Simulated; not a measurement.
Gas-phase electronic energies from the program, PBE0-D4/def2-TZVP geometries. CCSD(T)/CBS adds triple-zeta CCSD(T) − MP2 to the extrapolated MP2 energy (def2 sets, frozen cores). Functionals use def2-TZVPP. B3LYP here is the variant with VWN-RPA as its local correlation; programs differ in this. Each species was taken in one conformer, which may not be the lowest.

Consider the ligand exchange at the Si–O bond: `CCO[SiH](C)F` + `O[SiH](O)S` → `C[SiH](F)S[SiH](O)O` + `CCO`.

```
             level  ΔE (eV)
          B3LYP-D4     0.35
    MP2/def2-TZVPP     0.33
SCS-MP2/def2-TZVPP     0.40
    MP2/def2-QZVPP     0.32
```

(1) What does CCSD(T)/CBS give? (An estimate is asked.)

Largest T1 diagnostic among the species: 0.012.

Answers

(1) Computed: +0.34 eV. The listed levels differ from it by 0.01, -0.01, 0.06, -0.02 eV.

The D4 term adds −0.07 eV with B3LYP and −0.04 eV with PBE0; it sums over pairs of atoms, weighted by their polarisabilities, and B3LYP, whose exchange is more repulsive, gets the larger term. From PBE to PBE0 (25 % exact exchange), in def2-TZVPP and without D4, ΔE moves by +0.04 eV. In def2-TZVPP, CCSD(T) changes the Hartree–Fock value by −0.21 eV (the triples alone add −0.05 eV) and MP2 changes it by −0.25 eV.

CCSD(T)/CBS has its own doubt, a few kJ/mol and more with outer-core shells, so smaller differences from it don't rank the levels.

Wall times of runs on species here (8 to 15 atoms): PBE0-D4/def2-TZVPP single point (4 runs), 2.2 to 6 s each on 2 threads, plus one NVIDIA H100 GPU for 2 of the runs; PBE0-D4/def2-TZVP vibrational analysis (2 runs), 63 s to 1.8 min each on 2 threads. They ran on AMD EPYC 7R13 or Arm Neoverse V1 (where recorded). Some hosts and some GPUs were shared, and the program was a development build.
